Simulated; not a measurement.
Reactions of C2H6BN, SMILES `BC(C)=N`.

Program: an electronic-structure code. Geometries: PBE0-D4/def2-TZVP. ΔE: electronic, gas phase. CBS: MP2 limit from def2 TZ/QZ plus the TZ coupled-cluster correction, frozen cores. This one scheme is used for every species. DFT in def2-TZVPP. For Ga, Ge outer-core shells are correlated without core-valence functions, which leaves a few kJ/mol of doubt a bond. Scalar relativity is left out up to krypton. Each species was taken in one conformer, which may not be the lowest. Close contacts that the SMILES don't draw, and that count in the energies: S···B 2.14 Å in `BC(=N)CS`.

```json
{"reaction": "`BC(C)=N` + HCl → `CC(=N)Cl` + BH₃", "CCSD(T)/CBS(def2) (kJ/mol)": "30"}
{"reaction": "`BC(C)=N` + `BS` → `BSB` + `CC=N`", "CCSD(T)/CBS(def2) (kJ/mol)": "?"}
{"reaction": "`BC(C)=N` + `[SiH3][GaH][SH]` → `B[S][GaH][SiH3]` + `CC=N`", "CCSD(T)/CBS(def2) (kJ/mol)": "?"}
{"reaction": "`BC(C)=N` + CH₃SH → `BC(=N)CS` + CH₄", "CCSD(T)/CBS(def2) (kJ/mol)": "-21"}
{"reaction": "`BC(C)=N` + `NB(O)Cl` → `BOB(N)Cl` + `CC=N`", "CCSD(T)/CBS(def2) (kJ/mol)": "-121"}
{"reaction": "`BC(C)=N` + H₂S → `BS` + `CC=N`", "CCSD(T)/CBS(def2) (kJ/mol)": "?"}
{"reaction": "`BC(C)=N` + GeH₄ → `C[C](=N)[GeH3]` + BH₃", "CCSD(T)/CBS(def2) (kJ/mol)": "22"}
{"reaction": "`BC(C)=N` + `[SiH3][SiH2]N[SiH2]Cl` → `BN([SiH2][SiH3])[SiH2]Cl` + `CC=N`", "CCSD(T)/CBS(def2) (kJ/mol)": "-124"}
{"reaction": "`BC(C)=N` + acetic acid → `BOC(C)=O` + `CC=N`", "CCSD(T)/CBS(def2) (kJ/mol)": "-109"}
```

Question: Fill in the missing values. (Estimate.)

Answer: the program gave: `BC(C)=N` + `BS` → `BSB` + `CC=N`: -68.7 kJ/mol; `BC(C)=N` + `[SiH3][GaH][SH]` → `B[S][GaH][SiH3]` + `CC=N`: -84.3 kJ/mol; `BC(C)=N` + H₂S → `BS` + `CC=N`: -99.5 kJ/mol.

Largest T1 diagnostic: 0.015, for `BOC(C)=O`.

Wall-clock times of runs on species here (2 to 15 atoms): PBE0-D4/def2-TZVPP single point (21 runs), 0.2 to 8 s each on 2 to 4 threads, plus one NVIDIA H100 GPU for one of the runs; PBE0-D4/def2-TZVP vibrational analysis (18 runs), 1.5 s to 6.3 min each on 2 to 4 threads, plus one NVIDIA H100 GPU for one of the runs. They ran on various AMD EPYC, Arm Neoverse and Intel Xeon processors (where recorded). Some hosts and some GPUs were shared, and the program was a development build.
